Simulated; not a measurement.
Reactions of Al₂H₆OSi, SMILES `[AlH2][O][SiH2][AlH2]`.

Computed with an electronic-structure code on PBE0-D4/def2-TZVP structures; ΔE is electronic, products minus reactants. CBS: MP2 limit from def2 TZ/QZ plus the TZ coupled-cluster correction, frozen cores. This one scheme is used for every species, atoms too. Functionals use def2-TZVPP. B3LYP here is the variant with VWN-RPA as its local correlation; programs differ in this. No spin–orbit coupling; open shells (•) take unrestricted orbitals. Spin–orbit coupling would lower the free atoms: a little for Al, O, Si. One conformer a species, not always the lowest. Close contacts that the SMILES don't draw, and that count in the energies: H···Al 1.86 Å in `N[SiH2]B[CH2][AlH2]`; Al···F 2.08 Å in `C=C(F)[SiH2][O][AlH2]`.

```json
{"reaction": "`[AlH2][O][SiH2][AlH2]` → 2 Al• + 6 H• + O• + Si•", "CCSD(T)/CBS(def2) (kJ/mol)": "?"}
{"reaction": "`[AlH2][O][SiH2][AlH2]` + silanol → `[AlH2][SiH2]O[SiH3]` + `[OH][AlH2]`", "CCSD(T)/CBS(def2) (kJ/mol)": "?"}
{"reaction": "`[AlH2][O][SiH2][AlH2]` + `CB[SiH2]N` → `N[SiH2]B[CH2][AlH2]` + `O[SiH2][AlH2]`", "CCSD(T)/CBS(def2) (kJ/mol)": "90"}
{"reaction": "`[AlH2][O][SiH2][AlH2]` + `CBCF` → `CB[CH](F)[AlH2]` + `[AlH2][O][SiH3]`", "CCSD(T)/CBS(def2) (kJ/mol)": "?"}
{"reaction": "`[AlH2][O][SiH2][AlH2]` + `C[CH2][AlH][SH]` → `C[CH2][AlH][AlH2]` + `[AlH2][O][SiH2]S`", "CCSD(T)/CBS(def2) (kJ/mol)": "44"}
{"reaction": "`[AlH2][O][SiH2][AlH2]` + `[NH2][AlH2]` → `[AlH2][NH][AlH2]` + `O[SiH2][AlH2]`", "CCSD(T)/CBS(def2) (kJ/mol)": "63"}
{"reaction": "`[AlH2][O][SiH2][AlH2]` + `N#C[SiH3]` → `N#[C][AlH2]` + `[AlH2][SiH2]O[SiH3]`", "CCSD(T)/CBS(def2) (kJ/mol)": "25"}
{"reaction": "`[AlH2][O][SiH2][AlH2]` + `[SiH3]S` → `[AlH2][O][SiH2]S` + `[AlH2][SiH3]`", "CCSD(T)/CBS(def2) (kJ/mol)": "-31"}
{"reaction": "`[AlH2][O][SiH2][AlH2]` + `N=C[SiH3]` → `[AlH2]/[N]=C\\[SiH3]` + `[AlH2][O][SiH3]`", "CCSD(T)/CBS(def2) (kJ/mol)": "-94"}
{"reaction": "`[AlH2][O][SiH2][AlH2]` + `C=C(F)SC` → `C=C(F)[SiH2][O][AlH2]` + `C[S][AlH2]`", "CCSD(T)/CBS(def2) (kJ/mol)": "-181"}
```

Question: Fill in the missing values. (Best estimate.)

Answer: the program gave: `[AlH2][O][SiH2][AlH2]` → 2 Al• + 6 H• + O• + Si•: +2940.8 kJ/mol; `[AlH2][O][SiH2][AlH2]` + silanol → `[AlH2][SiH2]O[SiH3]` + `[OH][AlH2]`: +1.4 kJ/mol; `[AlH2][O][SiH2][AlH2]` + `CBCF` → `CB[CH](F)[AlH2]` + `[AlH2][O][SiH3]`: -19.1 kJ/mol.

Largest T1 diagnostic: 0.018, for Al•.

Wall times of runs on species here (5 to 14 atoms): PBE0-D4/def2-TZVPP single point (24 runs), 0.65 to 8.5 s each on 2 to 4 threads; PBE0-D4/def2-TZVP relaxation (24 runs), 2.9 s to 2.5 min each on 2 to 4 threads; CCSD(T)/def2-TZVPP single point (24 runs), 2.9 s to 14 min each on 2 to 4 threads, plus one NVIDIA H100 GPU for one of the runs; PBE0-D4/def2-TZVP vibrational analysis (20 runs), 17 s to 6.4 min each on 2 to 4 threads. They ran on various AMD EPYC, Arm Neoverse and Intel Xeon processors (where recorded). Some hosts and some GPUs were shared with other jobs. The program was a development build.
